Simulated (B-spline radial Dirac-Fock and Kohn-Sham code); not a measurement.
## Binding energies of Po³²⁺

System: Po³²⁺, configuration [Kr] 4d10 4f6; nuclear rms radius 5.5628 fm (A = 209).

These are calculated numbers from a radial B-spline solver; the model is relaxed Dirac-Fock hole states (ΔSCF) with Breit and QED corrections and a finite nucleus. No correlation. Energies are counted from the vacuum level.

All terms are in eV, carry their sign (relaxation lowers the binding energy) and add up to the binding energy; ⟨r⟩ is the mean radius of the orbital in the initial state.

```csv
subshell,−ε (Koopmans),relaxation,Gaunt,retardation,QED,binding energy,⟨r⟩ (bohr)
1s,94875.5,-75.98,-387.60,36.67,-185.87,94262.7,0.016
2s,18207.7,-37.64,-45.51,3.44,-29.08,18098.9,0.065
2p1/2,17516.2,-42.74,-77.21,7.93,-1.16,17403.0,0.053
2p3/2,15056.3,-38.28,-51.27,11.55,-3.42,14974.9,0.062
3s,5341.0,-14.48,-9.07,0.67,-6.88,5311.2,0.167
3p1/2,5031.0,-15.64,-15.33,1.35,-0.48,5000.9,0.158
3p3/2,4467.6,-13.70,-9.93,2.33,-0.91,4445.4,0.174
3d3/2,3969.0,-16.45,-6.98,0.66,0.48,3946.8,0.151
3d5/2,3851.2,-15.74,-4.96,0.72,0.18,3831.4,0.156
4s,2060.1,-2.87,-2.49,0.22,-1.93,2053.1,0.357
4p1/2,1922.1,-2.98,-4.08,0.39,-0.12,1915.3,0.356
4p3/2,1765.7,-2.43,-2.58,0.66,-0.25,1761.1,0.383
4d3/2,1540.6,-2.64,-1.62,0.18,0.12,1536.6,0.378
4d5/2,1509.7,-2.44,-1.09,0.20,0.04,1506.4,0.386
4f,1234.9,-2.87,-0.15,0.03,0.09,1232.0,0.368
```

For the deepest level, K (1s), the Breit terms make up -0.372 % of the binding energy, QED -0.197 % and orbital relaxation -0.081 %.

Going to the tabulated ground configuration of the next ion removes an electron from N6,7 (4f), computed at 1232.0 eV. NIST lists 1250 ± 60 eV as the ionisation energy of this species (theoretical), +18.04 eV from the computed value, within the stated uncertainty.
